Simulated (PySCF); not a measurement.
Br₂Sn, charge +2, triplet, geometry from GFN2-xTB of the parent state (such geometries of metal compounds can be far from the true shape) (a state made from the parent by changing its charge; the spin is typed, not shown lowest) (all electrons, no relativity); PySCF with PBE0/3-21G.

Here is a job for PySCF.
```python
from pyscf import gto, scf, dft

mol = gto.M(
    atom='''
Sn   -0.025257    0.003540    1.259448
Br    0.858150    1.385748   -0.886661
Br   -0.822069   -1.390805   -0.912550
''',
    basis='3-21g',
    charge=2,
    spin=2,
    verbose=5,
)

mf = dft.UKS(mol)
mf.xc = 'pbe0'
mf.kernel()
mf.analyze()
```

The log (banner, timings and long lists left out):

```
PySCF version 2.14.0

[INPUT] verbose = 5
[INPUT] max_memory = 4000
[INPUT] num. atoms = 3
[INPUT] num. electrons = 118
[INPUT] charge = 2
[INPUT] spin (= nelec alpha-beta = 2S) = 2
[INPUT] symmetry False subgroup None
[INPUT] Mole.unit = angstrom
[INPUT] Symbol           X                Y                Z      unit          X                Y                Z       unit  Magmom
[...]
[INPUT] ---------------- BASIS SET ----------------
[INPUT] l, kappa, [nprim/nctr], expnt,             c_1 c_2 ...
[INPUT] Br
[...]
                                923.69743         0.372041
                                202.52031         0.685873
[...]
                                58.25357          0.093145
                                18.46933          0.961679
[...]
                                6.821752          0.280266
                                2.291629          0.902036
[...]
                                0.499354          1.336012
[...]
                                58.25357          0.601056
                                18.46933          0.41287
[...]
                                6.821752          0.48661
                                2.291629          0.582423
[...]
                                0.499354          0.98407
[...]
                                8.900831          0.511748
                                2.428436          0.575915
[INPUT] Sn
[...]
                                1928.4692         0.367293
                                423.80797         0.690545
[...]
                                124.9537          0.082863
                                40.39576          0.970151
[...]
                                23.83588          0.066056
                                7.048296          1.081987
[...]
                                2.69304           0.461029
                                1.025958          0.828558
[...]
                                0.203409          1.229226
[...]
                                124.9537          0.611011
                                40.39576          0.395155
[...]
                                23.83588          0.539968
                                7.048296          0.660482
[...]
                                2.69304           0.506719
                                1.025958          0.552911
[...]
                                0.203409          0.990591
[...]
                                30.131576         0.487591
                                9.530036          0.584987
[...]
                                1.712083          0.572761
                                0.577195          0.369039

nuclear repulsion = 885.393797064923
number of shells = 33
number of NR pGTOs = 189
number of NR cGTOs = 75
basis = 3-21g
ecp = {}

******** <class 'pyscf.dft.uks.UKS'> ********
method = UKS
initial guess = minao
damping factor = 0
level_shift factor = 0
DIIS = <class 'pyscf.scf.diis.CDIIS'>
diis_start_cycle = 1
diis_space = 8
diis_damp = 0
SCF conv_tol = 1e-09
SCF conv_tol_grad = None
SCF max_cycles = 50
direct_scf = True
direct_scf_tol = 1e-13
number electrons alpha = 60  beta = 58
XC library pyscf.dft.libxc version 7.1.2
    S. Lehtola, C. Steigemann, M. J. T. Oliveira, and M. A. L. Marques,  SoftwareX 7, 1–5 (2018)
XC functionals = pbe0
    C. Adamo and V. Barone,  J. Chem. Phys. 110, 6158 (1999)
    M. Ernzerhof and G. E. Scuseria,  J. Chem. Phys. 110, 5029 (1999)
radial grids:
    Treutler-Ahlrichs [JCP 102, 346 (1995); DOI:10.1063/1.469408] (M4) radial grids

becke partition: Becke, JCP 88, 2547 (1988); DOI:10.1063/1.454033
pruning grids: <function nwchem_prune>
grids dens level: 3
symmetrized grids: False
atomic radii adjust function: <function treutler_atomic_radii_adjust>
small_rho_cutoff = 0
Set gradient conv threshold to 3.16228e-05
atom Sn rad-grids = 95, ang-grids = [ 50  50  50  50  50  50  50  50  50  50  50  50  50  50  50  50  50  50
  50  50  50  50  50  50  50  50  50  50  50  50  86  86  86  86  86  86
[...]
converged SCF energy = -11120.5747508859  <S^2> = 2.0103308  2S+1 = 3.0068793
Total Energy =                      -11120.574750885949470
[...]
2 Br 5pz        -0.01316  -0.32399  -0.69248   0.50776  -0.01055
2 Br 3dxy       -0.00039   0.00030   0.00007   0.00068  -0.00256
2 Br 3dyz        0.00023  -0.00089  -0.00109   0.00269  -0.00093
2 Br 3dz^2      -0.00002  -0.00074  -0.00161   0.00201   0.00062
2 Br 3dxz       -0.00041  -0.00052  -0.00060   0.00154  -0.00052
2 Br 3dx2-y2    -0.00073  -0.00014  -0.00001  -0.00042   0.00136

To work with the spin densities directly, `use mulliken_meta_spin()` only printing them here.

 ** Mulliken spin pop alpha/beta on meta-lowdin orthogonal AOs **
 ** Mulliken Spin Density (per AO)  **
spin_pop of  0 Sn 1s        0.00000
spin_pop of  0 Sn 2s        0.00000
spin_pop of  0 Sn 3s        0.00002
spin_pop of  0 Sn 4s        0.00010
spin_pop of  0 Sn 5s        0.12706
spin_pop of  0 Sn 6s        0.00093
spin_pop of  0 Sn 2px      -0.00000
spin_pop of  0 Sn 2py      -0.00000
spin_pop of  0 Sn 2pz       0.00000
spin_pop of  0 Sn 3px      -0.00000
spin_pop of  0 Sn 3py      -0.00000
spin_pop of  0 Sn 3pz       0.00000
spin_pop of  0 Sn 4px      -0.00001
spin_pop of  0 Sn 4py      -0.00002
spin_pop of  0 Sn 4pz       0.00001
spin_pop of  0 Sn 5px      -0.02530
spin_pop of  0 Sn 5py      -0.04614
spin_pop of  0 Sn 5pz       0.06724
spin_pop of  0 Sn 6px      -0.00067
spin_pop of  0 Sn 6py      -0.00172
spin_pop of  0 Sn 6pz       0.00447
spin_pop of  0 Sn 3dxy      0.00000
spin_pop of  0 Sn 3dyz      0.00000
spin_pop of  0 Sn 3dz^2    -0.00000
spin_pop of  0 Sn 3dxz      0.00000
spin_pop of  0 Sn 3dx2-y2    0.00000
spin_pop of  0 Sn 4dxy      0.00005
spin_pop of  0 Sn 4dyz      0.00001
spin_pop of  0 Sn 4dz^2     0.00000
spin_pop of  0 Sn 4dxz      0.00001
spin_pop of  0 Sn 4dx2-y2    0.00001
spin_pop of  1 Br 1s        0.00000
spin_pop of  1 Br 2s       -0.00000
spin_pop of  1 Br 3s        0.00014
spin_pop of  1 Br 4s       -0.00057
spin_pop of  1 Br 5s       -0.00011
spin_pop of  1 Br 2px       0.00000
spin_pop of  1 Br 2py       0.00000
spin_pop of  1 Br 2pz       0.00000
spin_pop of  1 Br 3px       0.00005
spin_pop of  1 Br 3py       0.00013
spin_pop of  1 Br 3pz       0.00018
spin_pop of  1 Br 4px       0.12230
spin_pop of  1 Br 4py       0.33925
spin_pop of  1 Br 4pz       0.47329
spin_pop of  1 Br 5px       0.00049
spin_pop of  1 Br 5py       0.00085
spin_pop of  1 Br 5pz       0.00101
spin_pop of  1 Br 3dxy     -0.00000
spin_pop of  1 Br 3dyz     -0.00000
spin_pop of  1 Br 3dz^2    -0.00000
spin_pop of  1 Br 3dxz     -0.00000
spin_pop of  1 Br 3dx2-y2   -0.00000
spin_pop of  2 Br 1s        0.00000
spin_pop of  2 Br 2s       -0.00000
spin_pop of  2 Br 3s        0.00014
spin_pop of  2 Br 4s       -0.00057
spin_pop of  2 Br 5s       -0.00011
spin_pop of  2 Br 2px       0.00000
spin_pop of  2 Br 2py       0.00000
spin_pop of  2 Br 2pz       0.00000
spin_pop of  2 Br 3px       0.00005
spin_pop of  2 Br 3py       0.00013
spin_pop of  2 Br 3pz       0.00018
spin_pop of  2 Br 4px       0.13372
spin_pop of  2 Br 4py       0.33658
spin_pop of  2 Br 4pz       0.46452
spin_pop of  2 Br 5px       0.00050
spin_pop of  2 Br 5py       0.00084
spin_pop of  2 Br 5pz       0.00100
spin_pop of  2 Br 3dxy     -0.00000
spin_pop of  2 Br 3dyz     -0.00000
spin_pop of  2 Br 3dz^2    -0.00000
spin_pop of  2 Br 3dxz     -0.00000
spin_pop of  2 Br 3dx2-y2   -0.00000
 ** Mulliken Spin Density (per atom)  **
spin density of  0 Sn =      0.12602
spin density of  1 Br =      0.93699
spin density of  2 Br =      0.93699
 ** Mulliken pop alpha/beta on meta-lowdin orthogonal AOs **
 ** Mulliken pop       alpha | beta **
In total            60.00000 | 58.00000
 ** Mulliken atomic charges   ( Nelec_alpha | Nelec_beta ) **
charge of  0Sn =      1.16115  (    24.48244     24.35641 )
charge of  1Br =      0.41943  (    17.75878     16.82179 )
charge of  2Br =      0.41943  (    17.75878     16.82179 )

WARN: System has nonzero charge 2; the dipole moment is origin-dependent.
Location of origin: [0. 0. 0.]

Dipole moment(X, Y, Z, Debye): -0.09146,  0.01284,  4.56165
```
